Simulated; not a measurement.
A nudged elastic band was laid between two geometries of C$_{2}$H$_{3}$NOTe (8 atoms, charge 0, multiplicity 1).

Theory: UKS PBE-D4/def2-SVP.

| Quantity | Value |
| --- | --- |
| movable images | 9 |
| climbing image | yes |
| spring | 5.0 eV/Å² |
| optimiser | quadratic models (default) |
| start path | through a guess of the saddle point |
| force threshold | 0.05 eV/Å |
| iteration limit | 43 |
| end points | relaxed |

First end point:

```xyz
8
Properties=species:S:1:pos:R:3
N -0.554 1.454 1.439
C -0.261 0.668 0.503
O 0.318 -0.547 0.694
C 0.489 -1.136 -0.598
Te -0.376 0.544 -1.720
H -0.985 2.333 1.136
H 1.561 -1.304 -0.820
H -0.099 -2.070 -0.690
```

Last end point:

```xyz
8
Properties=species:S:1:pos:R:3
N -0.754 1.076 1.339
C -0.202 0.609 0.308
O 0.351 -0.717 0.398
C 0.394 -1.291 -1.234
Te 0.176 0.929 -1.760
H -1.160 2.010 1.199
H 1.519 -1.389 -1.265
H -0.232 -1.284 0.958
```

Problem. What changes between the two ends?

Solution. Bonds broken: C4–H8. Bonds formed: O3–H8.

Problem. Give the energies along the band, and the barrier.

Solution. It converged. The highest image is number 7 of 0 to 10, 362.1 kJ/mol above the first end and 26.5 kJ/mol above the last; the last end lies 335.5 kJ/mol above the first. Neighbouring images differ by up to 1.3 eV, so the band resolves the path poorly. A vibrational analysis at the climbing image gives one clearly imaginary mode, 857i cm⁻¹: a first-order saddle point. The orbitals stay closed-shell, which can raise the energy where a bond breaks towards radicals; this wasn't checked here.

```csv
image,path coordinate (Å),energy (kJ/mol),C4–H8 (Å),O3–H8 (Å)
0,0.00,0.0,1.11,2.10
1,0.27,1.5,1.11,2.09
2,0.54,6.7,1.11,2.07
3,0.81,29.8,1.10,1.93
4,1.08,107.7,1.11,1.70
5,1.34,230.4,1.18,1.46
6,1.61,335.8,1.36,1.22
7,1.88,362.1,1.64,1.03
8,2.19,350.0,1.93,0.99
9,2.51,337.8,2.18,0.98
10,2.82,335.5,2.28,0.99
```

Problem. What is the geometry of the highest image?

Solution. 
```xyz
8
Properties=species:S:1:pos:R:3
N -0.655 1.225 1.410
C -0.246 0.591 0.405
O 0.364 -0.689 0.620
C 0.482 -1.308 -1.097
Te -0.071 0.775 -1.727
H -1.083 2.130 1.172
H 1.600 -1.351 -1.178
H -0.299 -1.430 0.339
```

The run took 5.4 min on 2 threads of Arm Neoverse V1, with other jobs on the host, peak memory 0.17 GiB.
